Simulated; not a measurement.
Calculated with an electronic-structure code (gas phase, PBE0-D4/def2-TZVP geometries, no zero-point term in ΔE). CBS: MP2 limit from def2 TZ/QZ plus the TZ coupled-cluster correction, frozen cores. This one scheme is used for every species. def2 core potentials past Kr. For Sn outer-core shells are correlated without core-valence functions, which leaves a few kJ/mol of doubt a bond. Each species was taken in one conformer, which may not be the lowest.

`C[S][Sn][F]` + CH₃OH → `C[O][Sn][S]C` + H–F  (ligand exchange at the Sn–F bond)

```json
{"species": "`C[S][Sn][F]`", "CCSD(T)/CBS(def2) energy (Eh)": "-751.53065"}
{"species": "CH₃OH", "CCSD(T)/CBS(def2) energy (Eh)": "-115.61712"}
{"species": "`C[O][Sn][S]C`", "CCSD(T)/CBS(def2) energy (Eh)": "-766.73373"}
{"species": "H–F", "CCSD(T)/CBS(def2) energy (Eh)": "-100.39570"}
```

Q: Work out ΔE.

A: ΔE = (-766.73373) + (-100.39570) − (-751.53065) − (-115.61712) = 0.01834 Eh = +48.2 kJ/mol.

Largest T1 diagnostic among the species: 0.016.

Leaving LDA and LC-ωPBE aside and taking each functional with its dispersion term where it has one, the values, not all of them listed here, spread over 11.4 kJ/mol, from revPBE-D4 to B97M-V. LDA lies −10.8 kJ/mol from PBE without D4. The D4 term adds −12.7 kJ/mol with B3LYP and −7.3 kJ/mol with PBE0; it sums over pairs of atoms, weighted by their polarisabilities, and B3LYP, whose exchange is more repulsive, gets the larger term. From BLYP to BHLYP (50 % exact exchange), in def2-TZVPP and without D4, ΔE moves by −3.2 kJ/mol.

B3LYP here is the variant with VWN-RPA as its local correlation; programs differ in this.

Wall-clock times of runs on species here (2 to 11 atoms): revPBE-D4/def2-TZVPP single point (4 runs), 0.15 to 4.7 s each; PBE0-D4/def2-TZVPP single point (4 runs), 0.15 to 7 s each; B97M-V/def2-TZVPP single point (4 runs), 0.45 to 18 s each; PBE0-D4/def2-TZVP vibrational analysis (3 runs), 1.2 s to 2.3 min each. They ran on 2 threads (processor not recorded). The program was a development build.
